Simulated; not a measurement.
Calculation: frozen-core CCSD(T)/cc-pVTZ // PBE0-D3(BJ)/def2-TZVP.

Input:
```yaml
crystal:
  periodic: [false, false, false]
  atoms:
    - { symbol: O, position_ang: [2.775266, -0.100844, 0.607543] }
    - { symbol: C, position_ang: [1.782334, -0.111794, -0.107896] }
    - { symbol: C, position_ang: [0.457226, 0.00202, 0.36958] }
    - { symbol: Si, position_ang: [-1.361786, 0.088645, 0.245234] }
    - { symbol: H, position_ang: [1.888294, -0.215275, -1.208369] }
    - { symbol: H, position_ang: [-1.810401, 1.384686, 0.811792] }
    - { symbol: H, position_ang: [-1.939983, -1.034316, 1.024102] }
    - { symbol: H, position_ang: [-1.79095, -0.013122, -1.176201] }
basis:
  gaussian: { orbitals: cc-pVTZ }
correlation:
  method: ccsd_t
magnetization:
  spin_polarized: true
  initial_magnetization: 2
```

Output:

```
WARN dft: RAYON_NUM_THREADS=2 ignored (pool sized by the plan → 2); use --threads N
Functional definition: HF
1046 factors; integrals over basis functions are off by at most 1.3e-3 eV
mean field evaluation 1: about -12018.2381 eV, gradient 2.6e1 eV
mean field evaluation 2: about -12018.2482 eV, gradient 2.6e1 eV
mean field evaluation 4: about -12022.5084 eV, gradient 4.4e0 eV
mean field evaluation 8: about -12022.9665 eV, gradient 6.3e-1 eV
mean field evaluation 16: about -12018.2349 eV, gradient 2.6e1 eV
mean field evaluation 32: about -12021.2729 eV, gradient 3.7e0 eV
mean field evaluation 64: about -12020.9446 eV, gradient 4.7e0 eV
mean field evaluation 96: about -12019.8740 eV, gradient 1.5e-1 eV
mean field evaluation 128: about -12019.8713 eV, gradient 3.4e-2 eV
mean field -12022.99569416 eV, -441.8369422812 hartree, gradient 5.0e-6 eV, S^2 2.197209; 4 other end points of the search recorded, 0 dependent functions left out
determinant -12022.99569416 eV, -441.8369422812 hartree, with singles and doubles -12040.69805284 eV, -442.4874919635 hartree
determinant -12021.57276256 eV, -441.7846505094 hartree, with singles and doubles -12039.18003462 eV, -442.4317058228 hartree
8 core orbitals not correlated
reference -12022.99569416 eV, -441.8369422812 hartree; 12, 10 occupied and 160, 162 virtual orbitals, 1046 factors
second order -16.02181875 eV of doubles, -0.00000000 eV of singles
cycle   1  -17.47671783 eV  change    -1.6e0 eV  update   2.9e-2
cycle   2  -17.52110035 eV  change   -4.4e-2 eV  update   7.5e-3
cycle   3  -17.52377654 eV  change   -2.7e-3 eV  update   3.8e-3
cycle   4  -17.52922380 eV  change   -5.4e-3 eV  update   1.8e-3
cycle   5  -17.53259902 eV  change   -3.4e-3 eV  update   1.0e-3
cycle   6  -17.53408845 eV  change   -1.5e-3 eV  update   5.0e-4
cycle   7  -17.53469149 eV  change   -6.0e-4 eV  update   2.3e-4
cycle   8  -17.53476626 eV  change   -7.5e-5 eV  update   1.1e-4
cycle   9  -17.53470355 eV  change    6.3e-5 eV  update   5.3e-5
cycle  10  -17.53466175 eV  change    4.2e-5 eV  update   2.4e-5
cycle  11  -17.53466226 eV  change   -5.1e-7 eV  update   9.3e-6
perturbative correction -0.70898029 eV, -0.0260545453 hartree
Total energy: -12041.23933672 eV, -442.5073837792 hartree
```
